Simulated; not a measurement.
Stepwise reaction of `C[S][Ga]([Cl])[Cl]` with hydrogen, as a gas-phase model of exchange steps in deposition or etching. ΔE in kJ/mol.

Gas-phase electronic energies from the program, PBE0-D4/def2-TZVP geometries. CCSD(T)/CBS adds triple-zeta CCSD(T) − MP2 to the extrapolated MP2 energy (def2 sets, frozen cores). This one scheme is used for every species. Functionals use def2-TZVPP. B3LYP here is the variant with VWN-RPA as its local correlation; programs differ in this. For Ga outer-core shells are correlated without core-valence functions, which leaves a few kJ/mol of doubt a bond. Scalar relativity is left out up to krypton. One conformer a species, not always the lowest.

| step | reaction | PBE-D4 | B3LYP-D4 | ωB97M-V | CCSD(T)/CBS |
| --- | --- | --- | --- | --- | --- |
| 1 | `C[S][Ga]([Cl])[Cl]` + H₂ → `C[S][GaH][Cl]` + HCl | 88.3 | 91.3 | 89.0 | 90.8 |

(1) Give the row of step 2, `C[S][GaH][Cl]` + H₂ → `C[S][GaH2]` + HCl. (An estimate is asked.)

(2) By hand: ΔE of the 2 steps together at CCSD(T)/CBS.

Results:

(1) The calculation gave: 
| step | reaction | PBE-D4 | B3LYP-D4 | ωB97M-V | CCSD(T)/CBS |
| --- | --- | --- | --- | --- | --- |
| 2 | `C[S][GaH][Cl]` + H₂ → `C[S][GaH2]` + HCl | 106.2 | 108.6 | 106.3 | 108.2 |

(2) (90.8) + (108.2) = 199.0 kJ/mol, or 99.5 kJ/mol a step.

In ΔE each step is higher than the one before. All are uphill at CCSD(T)/CBS. PBE-D4 differs from CCSD(T)/CBS by -2.5 to -2.0 kJ/mol a step. Isolated molecules leave out the surface, adducts and barriers. Largest T1 diagnostic: 0.013.

Wall-clock times of runs on species here (2 to 8 atoms): PBE-D4/def2-TZVPP single point (5 runs), 0.1 to 5.5 s each; B3LYP-D4/def2-TZVPP single point (5 runs), 0.1 to 11 s each; wB97M-V/def2-TZVPP single point (5 runs), 0.15 to 19 s each; PBE0-D4/def2-TZVP vibrational analysis (4 runs), 0.15 s to 3 min each. They ran on 2 to 4 threads of Arm Neoverse V1 (where recorded). Some hosts were shared with other jobs. The program was a development build.
